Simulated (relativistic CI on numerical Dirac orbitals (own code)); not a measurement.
## Energy levels of No¹²⁺

Calculated at this level of theory: Dirac-Coulomb-Breit CI, separate exchange-only KLI orbitals for each configuration, model QED (radiative potential, 1s self-energy scaled to tabulated hydrogen-like ionisation energies), unscaled Slater integrals (own radial code, finite nucleus).

Configurations in the expansion (outside the closed core [Xe] 4f14 5d10): 5f⁴6s²6p⁶, 5f⁶6s²6p⁴, 5f⁶6p⁶, 5f⁶6s6p⁵, 5f⁵6s6p⁶, 5f³6s²6p⁶6d, 5f³6s²6p⁶5g, 5f³6s²6p⁶7s, 5f³6s²6p⁶7p, 5f²6s²6p⁶7s², 5f³6s²6p⁶8s, 5f⁴6p⁶7s². Levels of other configurations are missing.

```
No.   Configuration  Term   J  E (cm⁻¹)   %          jj configuration (%)
 41  5f⁶(5G)6p⁴(3P)    ⁷F   1   56082.5  24  5f5/2^4 5f7/2^2 6p3/2^2 (53)
 42       5f⁶6s²6p⁴    ⁵G   4   56634.4  13  5f5/2^4 5f7/2^2 6p3/2^2 (61)
 43       5f⁶6s²6p⁴    ⁵K   6   57152.9  11    5f5/2^5 5f7/2 6p3/2^2 (54)
 44  5f⁶(5G)6p⁴(3P)    ⁵F   3   57553.3  15  5f5/2^4 5f7/2^2 6p3/2^2 (47)
 45       5f⁶6s²6p⁴    ⁵K   9   58422.6  16  5f5/2^4 5f7/2^2 6p3/2^2 (85)
 46  5f⁶(7F)6p⁴(3P)    ⁵G   5   58728.3  14  5f5/2^4 5f7/2^2 6p3/2^2 (63)
 47       5f⁶6s²6p⁴    ⁵I   7   58974.8  13  5f5/2^4 5f7/2^2 6p3/2^2 (47)
 48       5f⁶6s²6p⁴    ⁵G   4   59714.0  14  5f5/2^4 5f7/2^2 6p3/2^2 (58)
 49       5f⁶6s²6p⁴    ⁵F   3   60135.8  13    5f5/2^5 5f7/2 6p3/2^2 (35)
 50  5f⁶(3F)6p⁴(3P)    ⁵D   0   60242.8  35  5f5/2^4 5f7/2^2 6p3/2^2 (62)
 51       5f⁶6s²6p⁴    ⁵G   4   61200.5  11    5f5/2^5 5f7/2 6p3/2^2 (44)
 52       5f⁶6s²6p⁴    ⁵F   2   61366.5  17  5f5/2^4 5f7/2^2 6p3/2^2 (48)
 53  5f⁶(5L)6p⁴(3P)    ⁷K   6   61369.0  14  5f5/2^4 5f7/2^2 6p3/2^2 (46)
 54       5f⁶6s²6p⁴    ⁵G   5   61630.6  14  5f5/2^4 5f7/2^2 6p3/2^2 (40)
 55  5f⁶(5L)6p⁴(1D)    ⁵M   8   62307.8  12  5f5/2^4 5f7/2^2 6p3/2^2 (60)
 56  5f⁶(3I)6p⁴(3P)    ⁵H   3   63381.5  20  5f5/2^4 5f7/2^2 6p3/2^2 (47)
 57       5f⁶6s²6p⁴    ⁵I   6   63420.8  13  5f5/2^4 5f7/2^2 6p3/2^2 (38)
 58  5f⁶(3G)6p⁴(3P)    ⁵F   1   63535.8  22  5f5/2^4 5f7/2^2 6p3/2^2 (47)
 59  5f⁶(5L)6p⁴(3P)    ⁷K   7   63658.3  24  5f5/2^4 5f7/2^2 6p3/2^2 (57)
 60       5f⁶6s²6p⁴    ³H   5   63707.6  12    5f5/2^5 5f7/2 6p3/2^2 (39)
 61  5f⁶(5G)6p⁴(3P)    ⁷F   4   63925.4  12  5f5/2^4 5f7/2^2 6p3/2^2 (60)
 62  5f⁶(7F)6p⁴(3P)    ⁵G   2   64223.6  21  5f5/2^4 5f7/2^2 6p3/2^2 (53)
 63  5f⁶(5G)6p⁴(3P)    ⁷F   0   64299.2  54  5f5/2^4 5f7/2^2 6p3/2^2 (63)
 64  5f⁶(5L)6p⁴(3P)    ⁷M  10   64328.5  22  5f5/2^4 5f7/2^2 6p3/2^2 (59)
 65  5f⁶(5D)6p⁴(3P)    ⁵F   3   64769.1  13  5f5/2^4 5f7/2^2 6p3/2^2 (43)
 66  5f⁶(5L)6p⁴(3P)    ⁷M  12   65646.1  39  5f5/2^4 5f7/2^2 6p3/2^2 (64)
 67  5f⁶(5L)6p⁴(3P)    ⁷K   8   66326.8  19  5f5/2^4 5f7/2^2 6p3/2^2 (65)
 68       5f⁶6s²6p⁴    ⁵G   6   66406.8  16  5f5/2^4 5f7/2^2 6p3/2^2 (54)
 69  5f⁶(3H)6p⁴(3P)    ⁵G   2   66638.2  19  5f5/2^4 5f7/2^2 6p3/2^2 (53)
 70  5f⁶(7F)6p⁴(3P)    ⁵G   3   66641.6  24  5f5/2^4 5f7/2^2 6p3/2^2 (58)
```

Energies count from the lowest computed level. Percentages are summed over parent terms; the parents shown are those of the largest component, closed shells are left out there. Filled j subshells are mostly left out of the jj labels.

The mean weight of the leading LS term, summed over parents, in these 30 levels is 19 %, and that of the leading jj configuration (from the same eigenvectors) 53 %, so jj coupling describes them better and the LS labels are nominal.

At this charge energies of transitions that change n are usually good to better than 1 %, and those within a shell (Δn = 0) to a few per cent. Terms inside the open d or f shell come out 10 to 20 % too wide with unscaled integrals. Levels and lines within the n = 5 or 6 shells can be off by up to 10 % or somewhat more, and those that change n by about 2 %, since core polarisation is missing. The computed lowest level isn't the tabulated ground level, which NIST ASD gives as 5f4 5I4.

LS names give the leading component of a level, which can be under half, so a name can repeat, a term be missing and a line seem to break the LS rules.

The run behind this took 28 s of wall time on one thread (processor not recorded).
